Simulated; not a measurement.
Reaction (substitution at a C–Ge bond): `[CH3][GeH2][CH2]Cl` + `ClB[SeH]` → `C[Se]BCl` + `Cl[CH2][GeH3]`

Gas-phase electronic energies from the program, PBE0-D4/def2-TZVP geometries. CBS: MP2 limit from def2 TZ/QZ plus the TZ coupled-cluster correction, frozen cores. Functionals use def2-TZVPP. B3LYP here is the variant with VWN-RPA as its local correlation; programs differ in this. For Ge, Se outer-core shells are correlated without core-valence functions, which leaves a few kJ/mol of doubt a bond. Scalar relativity is left out up to krypton. One conformer a species, not always the lowest.

```tsv
level	ΔE (kJ/mol)
ωB97X-V	34.3
B2PLYP	33.0
PBE0	32.5
B3LYP	31.3
MP2/def2-TZVPP	36.2
CCSD/def2-TZVPP	36.8
SCS-MP2/def2-QZVPP	33.6
CCSD/CBS(def2)	36.3
```

Question: What does CCSD(T)/CBS give? (An estimate is asked.)

Answer: the program gave: +35.2 kJ/mol. The listed levels differ from it by -0.9, -2.2, -2.7, -3.9, 1.0, 1.6, -1.6, 1.1 kJ/mol.

Largest T1 diagnostic among the species: 0.012.

CCSD(T)/CBS has its own doubt, a few kJ/mol and more with outer-core shells, so smaller differences from it don't rank the levels.

Wall-clock times of runs on species here (5 to 11 atoms): PBE0-D4/def2-TZVPP single point (4 runs), 2.4 to 5.5 s each; PBE0-D4/def2-TZVP vibrational analysis (3 runs), 90 to 99 s each. They ran on 2 to 4 threads of Arm Neoverse V1 (where recorded). Some hosts were shared, so the times are rough. The program was a development build.
